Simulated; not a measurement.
Cost and result up the ladder for Cu(NH3)(vinyl) (C₂H₆CuN) (10 atoms). The state is a singlet with charge 0. Geometry: PBE-D4/def2-SVP.

Cartesian coordinates in Å:
```
Cu -0.278 -0.421 0.052
N -0.105 -2.373 0.288
H -1.022 -2.835 0.391
H 0.444 -2.619 1.125
H 0.363 -2.824 -0.514
C -0.455 1.428 -0.168
C 0.549 2.328 -0.288
H -1.478 1.862 -0.208
H 1.616 2.039 -0.264
H 0.366 3.414 -0.415
```

The program on 4 threads of Arm Neoverse V1 on a shared host. Times are rough, and most runs start from the orbitals of an earlier one. ωB97X-V/def2-TZVP serves as the yardstick here, not as an exact answer. Differences are given only for rows in sets of like size (and for xTB, whose basis is part of the method), since another set adds its own error. Binding counts from free atoms at the same level (Cu doublet, N quartet, H doublet, C triplet; other spins of the atoms weren't run), without zero-point energy or a counterpoise term.

The 6-31G sets use Cartesian d functions. B3LYP takes the VWN-RPA correlation. HSE06 is defined as in plane-wave codes, on full-range PBE exchange. Correlated methods freeze 12 core orbitals.

Correlated methods converge slowly with the basis.

```json
{"level": "B3LYP-D4/6-31G", "functions": "68", "binding energy per atom (eV)": "3.69", "difference from ωB97X-V/def2-TZVP (eV)": "–", "remarks": "–"}
{"level": "ωB97X-V/def2-TZVP", "functions": "174", "binding energy per atom (eV)": "3.62", "difference from ωB97X-V/def2-TZVP (eV)": "0.00", "remarks": "–"}
{"level": "r2SCAN-D4/def2-TZVP", "functions": "174", "binding energy per atom (eV)": "3.64", "difference from ωB97X-V/def2-TZVP (eV)": "0.02", "remarks": "–"}
{"level": "PBE0-D4/def2-SVP", "functions": "103", "binding energy per atom (eV)": "3.67", "difference from ωB97X-V/def2-TZVP (eV)": "–", "remarks": "–"}
{"level": "r2SCAN-D4/def2-TZVPD", "functions": "213", "binding energy per atom (eV)": "3.64", "difference from ωB97X-V/def2-TZVP (eV)": "0.02", "remarks": "–"}
{"level": "PBE-D4/def2-TZVPD", "functions": "213", "binding energy per atom (eV)": "3.73", "difference from ωB97X-V/def2-TZVP (eV)": "0.11", "remarks": "–"}
{"level": "CCSD(T)/def2-TZVPP", "functions": "241", "binding energy per atom (eV)": "3.55", "difference from ωB97X-V/def2-TZVP (eV)": "-0.08", "remarks": "test for broken spin undecided"}
{"level": "MP2/def2-TZVP", "functions": "174", "binding energy per atom (eV)": "3.55", "difference from ωB97X-V/def2-TZVP (eV)": "-0.08", "remarks": "test for broken spin undecided"}
{"level": "HF/6-31G", "functions": "68", "binding energy per atom (eV)": "2.53", "difference from ωB97X-V/def2-TZVP (eV)": "–", "remarks": "–"}
{"level": "PBE0-D4/def2-TZVP", "functions": "174", "binding energy per atom (eV)": "3.62", "difference from ωB97X-V/def2-TZVP (eV)": "0.00", "remarks": "–"}
{"level": "PBE-D4/def2-TZVP (with forces)", "functions": "174", "binding energy per atom (eV)": "3.72", "difference from ωB97X-V/def2-TZVP (eV)": "0.10", "remarks": "–"}
{"level": "HSE06-D4/def2-TZVP", "functions": "174", "binding energy per atom (eV)": "3.62", "difference from ωB97X-V/def2-TZVP (eV)": "0.00", "remarks": "–"}
{"level": "BLYP-D4/def2-TZVP", "functions": "174", "binding energy per atom (eV)": "3.66", "difference from ωB97X-V/def2-TZVP (eV)": "0.03", "remarks": "–"}
{"level": "PBE-D4/def2-SVP", "functions": "103", "binding energy per atom (eV)": "3.79", "difference from ωB97X-V/def2-TZVP (eV)": "–", "remarks": "–"}
```

(1) Estimate how long each takes.

Answers

(1) HF/6-31G 0.35 s; B3LYP-D4/6-31G 0.95 s; PBE-D4/def2-SVP 1.1 s; PBE0-D4/def2-SVP 1.3 s; BLYP-D4/def2-TZVP 1.8 s; MP2/def2-TZVP 1.8 s; PBE-D4/def2-TZVP (with forces) 2.1 s; PBE-D4/def2-TZVPD 2.3 s; PBE0-D4/def2-TZVP 2.3 s; HSE06-D4/def2-TZVP 2.5 s; r2SCAN-D4/def2-TZVP 3.5 s; r2SCAN-D4/def2-TZVPD 4.8 s; ωB97X-V/def2-TZVP 6.5 s; CCSD(T)/def2-TZVPP 8.5 min. On shared hardware such times vary by a factor of up to 3.
